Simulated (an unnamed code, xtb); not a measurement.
## Isomers of C3H5FOS2 in order of energy

3 gas-phase structures of C3H5FOS2, from a drawn sample of its isomers (lower ones may exist). Each was relaxed with GFN2-xTB; where two conformers were screened, the lower at r2SCAN-D4/def2-SVP is listed:

A. `C[S@](=O)C(=S)CF`, a singlet
B. `O=[S@@]1CSC[C@@H]1F`, a singlet
C. `O=CCSSCF`, a singlet

Q: Which do you expect lowest at r2SCAN-D4/def2-SVP, and how would the others follow?

A: Calculated order at r2SCAN-D4/def2-SVP: C (0.0), B (110.5), A (157.3) kJ/mol.

Energies above the lowest of each column, in kJ/mol; the last columns are at PBE0-D3(BJ)/def2-SVP geometries and were run for some of them only (a dash: not run or not comparable):

```tsv
structure	GFN2-xTB	HF/STO-3G	r2SCAN-D4/def2-SVP	PBE0-D3(BJ)/def2-SVP	CCSD(T)/def2-SVP + ΔMP2/def2-TZVPP
C	0.0	0.0	0.0	0.0	0.0
B	31.4	353.0	110.5	111.5	62.4
A	104.4	530.0	157.3	–	–
```

Every level run on C puts it lowest or level with the lowest. Some further structures that were screened fall inside this span and aren't listed. Flexible structures stand in one conformer each, not always the lowest. Frequencies (GFN2-xTB) were run for B, C alone. The ΔMP2 step shifts differences by up to 83.4 kJ/mol, which makes them less sure. ΔMP2 is the change of the MP2 energy from the smaller to the larger basis.

Programs: unnamed code, xtb 6.7.1.

Wall-clock times with 12 atoms in the input: unnamed code (12 runs), 0.18 to 33 s each. They ran on 4 threads of Arm Neoverse V1. The times give a sense of scale. The hosts were shared, so the times are rough. The unnamed code was a development build.
